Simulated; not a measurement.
Results at the PBE0-D4/def2-TZVP geometry: size of the dipole moment (PBE/def2-TZVPP) 1.06 D; HOMO–LUMO gap (PBE/def2-TZVPP) 4.71 eV; HOMO–LUMO gap (ωB97M-V/def2-TZVPP) 11.16 eV.

Each molecule was computed in one conformer, which needn't be the lowest.

Question: Which molecule gave them?
A. `N[SiH2]C(=O)[SeH]`
B. `BC([SiH3])[SiH2]Cl`
C. `CB[SiH2][SiH2]Cl`
D. `[SiH3]C([SiH3])BCl`

Answer: D. The others give `N[SiH2]C(=O)[SeH]`: 2.37, 3.25, 9.82; `BC([SiH3])[SiH2]Cl`: 1.67, 4.88, 11.28; `CB[SiH2][SiH2]Cl`: 1.00, 3.62, 9.57.

Wall-clock times of runs on species here: PBE0-D4/def2-TZVP relaxation (4 runs), 65 s to 2.7 min each. They ran on 4 threads of various Arm Neoverse and Intel Xeon processors. Shared hosts; development build.
